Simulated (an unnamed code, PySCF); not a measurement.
Reaction 2 R1 → P1, each structure at its B3LYP-D3(BJ)/def2-TZVP stationary point, reached from a drawn start (curvature not checked).
P1, H4O2 (SMILES O.O) (charge 0, multiplicity 1):
```xyz
6

O     -1.65296    -0.01664     0.00000
H     -0.68683     0.07703     0.00000
H     -1.99666     0.88150     0.00000
O      1.24383     0.01745     0.00000
H      1.54621    -0.47957     0.76811
H      1.54621    -0.47957    -0.76811
```
R1, H2O (SMILES O) (charge 0, multiplicity 1, Z-matrix in Å and degrees):
```
O
H 1 0.9627
H 1 0.9627 2 105.24
```

P less R. No zero-point or thermal terms. One arrangement of each flexible species, with no search for the lowest. No counterpoise correction.

Correlated levels freeze the cores. CBS: X⁻³ extrapolation of the correlation energy, Hartree–Fock from the larger set.

Codes used: unnamed code; PySCF for the D3/D4 terms. All values are computed, each at the level named.

PBE/def2-TZVPPD gives -21.2 kJ/mol for the reaction energy.

Task: Where do these levels fall relative to PBE: PBE-D3(BJ)/def2-TZVPPD, r2SCAN/def2-TZVPPD, PBE0/def2-TZVPPD, wB97M-V/def2-TZVPPD, B2PLYP/def2-TZVPPD, MP2/CBS(aug-cc-pVTZ, aug-cc-pVQZ), MP2/CBS(aug-cc-pVTZ, aug-cc-pVQZ) + ΔCCSD(T)/aug-cc-pVTZ.

Result: PBE-D3(BJ)/def2-TZVPPD -1.7; r2SCAN/def2-TZVPPD -0.4; PBE0/def2-TZVPPD 0.4; wB97M-V/def2-TZVPPD 0.3; B2PLYP/def2-TZVPPD 1.2; MP2/CBS(aug-cc-pVTZ, aug-cc-pVQZ) 0.1; MP2/CBS(aug-cc-pVTZ, aug-cc-pVQZ) + ΔCCSD(T)/aug-cc-pVTZ 0.0 kJ/mol. 4 of 7 lie above PBE; the widest gap is to PBE-D3(BJ)/def2-TZVPPD.
